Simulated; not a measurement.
Cl₃Sc, charge -1, doublet, geometry from GFN2-xTB (such geometries of metal compounds can be far from the true shape) (the multiplicity is a formal guess) (a gas-phase anion, which may not be bound at this level).

The input:
Input:
```yaml
crystal:
  periodic: [false, false, false]
  atoms:
    - {symbol: Sc, position_ang: [0.00000000, -0.00000000, -0.00000000]}
    - {symbol: Cl, position_ang: [2.16983571, -0.37313956, -0.64126230]}
    - {symbol: Cl, position_ang: [-0.79617694, -0.92213948, 1.94278113]}
    - {symbol: Cl, position_ang: [-1.37365877, 1.29527904, -1.30151883]}
basis:
  gaussian:
    orbitals: cc-pVDZ
hamiltonian:
  xc: hf
total_charge: -1
magnetization: {spin_polarized: true, initial_magnetization: 1}
```

Predict the number of basis functions from HF/cc-pVDZ.

97

Predict the <S^2> from HF/cc-pVDZ.

0.754

Estimate the total energy that HF/cc-pVDZ returns for this input.

-2138.627722 Ha

A gas-phase anion may not be bound at this level; its values then depend on the basis.
